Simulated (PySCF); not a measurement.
Members of the series diradicals and antiaromatic rings; each row names its spin state. Gas-phase values, no solvent. One relaxed conformer stands for each flexible species; it need not be the lowest. Strings in code marks are SMILES.

The HOMO from two functionals at the same geometries (B3LYP-D3(BJ)/def2-TZVP), both in PySCF: PBE-D3(BJ)/def2-TZVP and B3LYP-D3(BJ)/def2-TZVP. B3LYP has the VWN-RPA correlation part, as in Gaussian. 

| species | B3LYP-D3(BJ)/def2-TZVP (eV) |
|---|---|
| multiplicity 1 (`C1=CC=C1` (singlet; the order of the spin states depends on the level)) | -5.40 |
| multiplicity 1 (`[CH2]S[CH2]` (lower singlet)) | -5.54 |
| multiplicity 1 (`C1=CBC=C1` (lower singlet)) | -6.42 |

Q: What does PBE-D3(BJ)/def2-TZVP give for each?

A: 
- multiplicity 1 (`C1=CC=C1` (singlet; the order of the spin states depends on the level)): -4.59
- multiplicity 1 (`[CH2]S[CH2]` (lower singlet)): -4.81
- multiplicity 1 (`C1=CBC=C1` (lower singlet)): -5.66
Over these rows, drawn at random from the members with no instability flagged (it was tested for open shells, ions and some series alone), PBE minus B3LYP-D3(BJ): mean +0.76 eV, from +0.73 eV to +0.81 eV.
